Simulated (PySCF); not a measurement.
**Computed properties of oxalic acid (C2H2O4), SMILES OC(C(O)=O)=O**

oxalic acid (C2H2O4), SMILES O=C(O)C(=O)O. Geometry optimised at ωB97X-D3(BJ)/def2-SVP. The values are those of a single conformer. All values are computed for the isolated molecule unless a solvent is named; none is compared with measurement here.

**Structure.** The optimised structure has C2h symmetry. All 18 harmonic modes at ωB97X-D3(BJ)/def2-SVP (PySCF) are real, so it is a minimum. With heavy atoms numbered as in [OH:1][C:2](=[O:3])[C:4]([OH:5])=[O:6], the shortest bond between them is C2–O3 at 1.198 Å and the longest C2–C4 at 1.540 Å.

**Vibrations.** The strongest infrared lines (harmonic, unscaled, degenerate partners summed) lie at 1918 cm⁻¹ (611 km/mol, C 61 %, O 38 %), 1199 cm⁻¹ (484 km/mol, O 55 %, H 33 %, C 13 %), 690 cm⁻¹ (272 km/mol, H 62 %, C 20 %, O 18 %). The softest mode is at 44 cm⁻¹ and the zero-point energy is 31.7 kcal/mol.

**Electronic structure.** r2SCAN/def2-TZVP (PySCF) places the frontier levels at -6.91 and -2.93 eV, a gap of 3.98 eV, and gives a dipole moment of 0.00 D and a mean polarisability of 36.4 bohr³. PBE/def2-TZVP (PySCF) at the same geometry gives -6.55 and -3.03 eV, so its gap is 0.46 eV narrower. An orbital gap is neither the optical nor the fundamental gap.

**Excitations.** TDDFT-M06-2X/def2-SVPD (PySCF) has S1 at 4.22 eV (294 nm, f = 0.000, dark); the most intense of the 10 singlets computed lies at 7.55 eV (f = 0.17). T1 (TDA) is at 3.85 eV. TDDFT-PBE/def2-SVPD (PySCF) puts S1 at 3.68 eV. No vertical singlet excitation falls in the visible range (under 3.1 eV).

**NMR.** GIAO shifts at KT2/pcSseg-1 (PySCF) (non-relativistic, atoms alike by connectivity averaged): ¹³C at 151.4 ppm against TMS; ¹H at 6.0 ppm against TMS.

**Solvation.** SMD-ωB97X/6-31G* (PySCF) gives -11.7 kcal/mol in water, -5.4 kcal/mol in toluene, -6.6 kcal/mol in chloroform (1 M in both phases, gas-phase geometry); of these solvents water holds the molecule best.
